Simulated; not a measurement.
Q: Md, 101 electrons, occupied as [Rn] 5f13 7s2. All-electron calculation, Dirac Kohn-Sham, PBE, spin-unpolarised, spherical densities, finite nucleus; open shells fill j = l - 1/2 first; Fermi nuclear charge, rms radius 5.89 fm (estimated from 0.836 A^(1/3) + 0.57 fm). Program: a radial shooting solver on a logarithmic mesh with Libxc functionals. Some entries of the table are withheld. Estimate them.

orbital  occ.  eigenvalue (Ry)  <1/r> (bohr^-1)
1s1/2       2              (1)            146.4
2s1/2       2        -2075.572            37.89
2p1/2       2        -2011.399            37.99
2p3/2       4        -1558.774            25.42
3s1/2       2        -538.8389              (2)
3p1/2       2        -508.6855            13.55
3p3/2       4        -401.8775            10.21
3d3/2       4        -354.4170            10.11
3d5/2       6        -334.0568            9.509
4s1/2       2        -144.2373            5.839
4p1/2       2        -130.0920            5.736
4p3/2       4        -100.9689            4.593
4d3/2       4        -78.65316              (3)
4d5/2       6        -73.51264              (4)
4f5/2       6        -44.10530            3.973
4f7/2       8        -42.66883            3.894
5s1/2       2        -33.14192            2.655
5p1/2       2        -27.24621            2.545
5p3/2       4        -19.64450            2.105
5d3/2       4        -11.01740            1.885
5d5/2       6         -9.89763            1.799
6s1/2       2         -4.50382            1.097
6p1/2       2         -2.75002           0.9702
6p3/2       4         -1.61143           0.7707
5f5/2       6         -0.47191            1.265
5f7/2       7         -0.31489            1.218
7s1/2       2         -0.30089           0.3285

A: 
(1) 1s1/2 eigenvalue (Ry): -10713.43
(2) 3s1/2 <1/r> (bohr^-1): 13.61
(3) 4d3/2 <1/r> (bohr^-1): 4.421
(4) 4d5/2 <1/r> (bohr^-1): 4.209

Cost: the calculation behind this needed 0.2 s on one thread of Arm Neoverse V2. The host was shared with other jobs, which can slow a run.
